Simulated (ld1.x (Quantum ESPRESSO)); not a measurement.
BLYP RRKJ dataset for tellurium (Te), scalar-relativistic all-electron reference.

ld1.x (Quantum ESPRESSO) 7.5 input, shortened:

```
&input
   title='Te', zed=52., rel=1, dft='BLYP', iswitch=3,
   config='[Kr] 4d10 5s1.5 5p4.5'
 /
 &inputp
   pseudotype=2, tm=.false., lloc=0,
   nlcc=.true., new_core_ps=.true., rcore=0.35
 /
3
4P  2  1   6.00   0.00  0.80  0.80  0.0
4D  3  2  10.00   0.00  0.95  0.95  0.0
5S  1  0   1.50   0.00  1.90  1.90  0.0
 &test
   configts(1)='4p6 4d10 5s1.5 5p4.5'
 /
```

Occupied shells without a wave of their own: 5p. They enter only through the test configuration that unscreens the potential, and ld1.x also counts them in the model core charge.

(1) Does this generation succeed?

Answers

(1) No. ld1.x (Quantum ESPRESSO) 7.5 stopped with "compute_phi: phi has nodes before r_c": the RRKJ expansion in Bessel functions gave a pseudo-wave with a node inside its radius. Before that it printed "This function has    1 nodes for 0 < r <    0.798".

Run time: the run behind this lasted 0.15 s of wall time on one thread (processor not recorded).
